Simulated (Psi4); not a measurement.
ethylene glycol (C2H6O2), singlet, geometry from GFN2-xTB. Base run: CAM-B3LYP/def2-SVP (Psi4).

The Psi4 input:
```
memory 2 GB

molecule mol {
0 1
  O     1.388627   -0.506554    0.021946
  C     0.631635    0.668434   -0.198355
  C    -0.809647    0.235748   -0.470992
  O    -1.376300   -0.403433    0.640800
  H     2.302154   -0.267360    0.203737
  H     0.657454    1.313703    0.689952
  H     1.016993    1.228516   -1.060371
  H    -1.428327    1.110285   -0.681176
  H    -0.816259   -0.430666   -1.345054
  H    -0.762555   -1.099674    0.907025
}

set basis def2-svp
set reference rks

energy('cam-b3lyp')
print_variables()
```

Each row names what was changed in the base input (with any setting that the change needs).

```tsv
change	ΔE vs base (mEh)	SCF cycles	grid points	basis functions
base	0.000	7	214344	86
basis_guess = sto-3g	0.000	7	214344	86
scf_initial_accelerator = none	0.000	7	214344	86
damping_percentage = 20	0.004	16	214344	86
diis_max_vecs = 3	0.000	9	214344	86
dft_spherical_points = 194	0.022	7	137773	86
e_convergence = 1e-4	0.000	7	214344	86
basis_guess = true	0.000	6	214344	86
guess = modhuckel	0.000	10	214344	86
d_convergence = 1e-8	0.000	11	214344	86
dft_basis_tolerance = 1e-8	0.000	7	212788	86
guess = sadno	0.000	9	214344	86
dft_spherical_points = 434	-0.001	7	307902	86
```
